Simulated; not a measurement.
Results of a calculation; reference values are marked as such.
All-electron atom: the lanthanum ion La1.75+ in [Xe] 5d(up 0.5, down 0.5) 6s(up 0.25, down 0) (fractional occupations, a model configuration).

Level of theory: scalar-relativistic Kohn-Sham, SCAN, spin-polarised, spherical densities, finite nucleus; meta-GGA in the generalised Kohn-Sham scheme; Fermi nuclear charge, rms radius 4.855 fm (a radial shooting solver on a logarithmic mesh with Libxc functionals).

Energy parts (eV):
part                      energy
total                 -231132.53
kinetic                244479.29
electron-nucleus      -558687.62
Hartree                 88625.58
exchange-correlation    -5549.79

Orbitals (lengths in bohr, moments of r in powers of bohr; <r^-3> diverges for s and p1/2; r(max) is where P^2 peaks):
| orbital | occ. | eigenvalue (eV) | r(max) | <r> | <r^-3> |
|---|---|---|---|---|---|
| 1s up | 1 | -38823.77 | 0.01608 | 0.02507 | - |
| 1s down | 1 | -38823.76 | 0.01608 | 0.02507 | - |
| 2s up | 1 | -6209.209 | 0.09084 | 0.1074 | - |
| 2s down | 1 | -6209.207 | 0.09084 | 0.1074 | - |
| 2p up | 3 | -5562.272 | 0.07315 | 0.09425 | 7489 |
| 2p down | 3 | -5562.269 | 0.07315 | 0.09425 | 7489 |
| 3s up | 1 | -1344.907 | 0.2599 | 0.2846 | - |
| 3s down | 1 | -1344.905 | 0.2599 | 0.2846 | - |
| 3p up | 3 | -1136.673 | 0.2545 | 0.2828 | 1490 |
| 3p down | 3 | -1136.670 | 0.2545 | 0.2828 | 1490 |
| 3d up | 5 | -838.2619 | 0.2104 | 0.2600 | 203.7 |
| 3d down | 5 | -838.2586 | 0.2104 | 0.2600 | 203.7 |
| 4s up | 1 | -283.2741 | 0.6085 | 0.6543 | - |
| 4s down | 1 | -283.2685 | 0.6085 | 0.6543 | - |
| 4p up | 3 | -215.1492 | 0.6353 | 0.6931 | 314.6 |
| 4p down | 3 | -215.1428 | 0.6353 | 0.6931 | 314.6 |
| 4d up | 5 | -116.4320 | 0.6716 | 0.7682 | 35.42 |
| 4d down | 5 | -116.4209 | 0.6716 | 0.7681 | 35.42 |
| 5s up | 1 | -50.8621 | 1.413 | 1.562 | - |
| 5s down | 1 | -50.8575 | 1.413 | 1.563 | - |
| 5p up | 3 | -33.8042 | 1.584 | 1.793 | 46.12 |
| 5p down | 3 | -33.7962 | 1.584 | 1.791 | 46.14 |
| 5d up | 0.5 | -12.8309 | 2.123 | 2.643 | 2.878 |
| 5d down | 0.5 | -12.6113 | 2.111 | 2.608 | 2.982 |
| 6s up | 0.25 | -11.8922 | 3.547 | 3.889 | - |

The highest occupied level is 6s up at -11.892 eV. The spin density at the nucleus is 6.105 e/bohr^3 (1s 0.024, 2s 0.009, 3s 0.013, 4s 0.033, 5s 0.282, 6s 5.744). The electron density at the nucleus is 3.646e+05 e/bohr^3 (large components only). Summed over all electrons, <r^2> = 52.17 bohr^2, which gives a Langevin (diamagnetic) susceptibility term of -41.3 x 10^-6 cm^3/mol.

Empty levels of this run are not shown, since the potential may be unsettled where no density lies.

Cost: the run behind this took 0.26 s on one thread (processor not recorded).
